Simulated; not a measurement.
Po11+, configuration [Xe] 4f14 5d5.

All-electron calculation, Dirac Kohn-Sham, LDA (Slater exchange, Perdew-Wang correlation), spin-unpolarised, spherical densities, finite nucleus; open shells are shared between the two j in proportion to 2j + 1; Fermi nuclear charge, rms radius 5.5628 fm. Program: a radial shooting solver on a logarithmic mesh with Libxc functionals.

Energy parts (eV):
total: -603901.21
kinetic: 708547.73
electron-nucleus: -1519576.05
Hartree: 217689.73
exchange-correlation: -10562.61

Orbitals (lengths in bohr, moments of r in powers of bohr; <r^-3> diverges for s and p1/2; r(90%) holds 90 % of the orbital's charge):
| orbital | occ. | eigenvalue (eV) | r(90%) | <r^-3> | <r^2> |
|---|---|---|---|---|---|
| 1s1/2 | 2 | -93154.27 | 0.0286 | - | 0.0003362 |
| 2s1/2 | 2 | -16956.52 | 0.102 | - | 0.005025 |
| 2p1/2 | 2 | -16320.34 | 0.0887 | - | 0.003519 |
| 2p3/2 | 4 | -13866.69 | 0.101 | 25460 | 0.004696 |
| 3s1/2 | 2 | -4256.615 | 0.248 | - | 0.03253 |
| 3p1/2 | 2 | -3966.079 | 0.240 | - | 0.02946 |
| 3p3/2 | 4 | -3414.725 | 0.263 | 6072 | 0.03575 |
| 3d3/2 | 4 | -2935.192 | 0.237 | 1070 | 0.02715 |
| 3d5/2 | 6 | -2818.608 | 0.243 | 863.9 | 0.02885 |
| 4s1/2 | 2 | -1131.469 | 0.531 | - | 0.1546 |
| 4p1/2 | 2 | -1004.130 | 0.537 | - | 0.1561 |
| 4p3/2 | 4 | -866.7790 | 0.586 | 1520 | 0.1864 |
| 4d3/2 | 4 | -658.6558 | 0.606 | 245.4 | 0.1913 |
| 4d5/2 | 6 | -632.9591 | 0.621 | 193.3 | 0.2015 |
| 4f5/2 | 6 | -361.7090 | 0.666 | 44.04 | 0.2120 |
| 4f7/2 | 8 | -355.6503 | 0.674 | 41.65 | 0.2177 |
| 5s1/2 | 2 | -349.9376 | 1.12 | - | 0.6989 |
| 5p1/2 | 2 | -303.4480 | 1.18 | - | 0.7717 |
| 5p3/2 | 4 | -273.3494 | 1.28 | 335.3 | 0.9104 |
| 5d3/2 | 2 | -203.7429 | 1.46 | 44.91 | 1.164 |
| 5d5/2 | 3 | -199.0788 | 1.50 | 35.48 | 1.216 |

The highest occupied level is 5d5/2 at -199.08 eV. The electron density at the nucleus is 3.202e+06 e/bohr^3. For comparison, the ionisation energy in NIST's Atomic Spectra Database is 209 eV (theoretical). In exact Kohn-Sham theory the highest level is minus the ionisation energy; the functional's error, spin-orbit coupling or QED terms that a run lacks, the filling of open shells and the uncertainty of a tabulated value can all part the two. Summed over all electrons, <r^2> = 19.50 bohr^2, which gives a Langevin (diamagnetic) susceptibility term of -15.4 x 10^-6 cm^3/mol.

Beside tabulated values, note that spin-unpolarised runs miss the spin-polarisation part of the exchange energy of open shells.

The run behind this took 0.17 s (wall time) on one thread (processor not recorded).
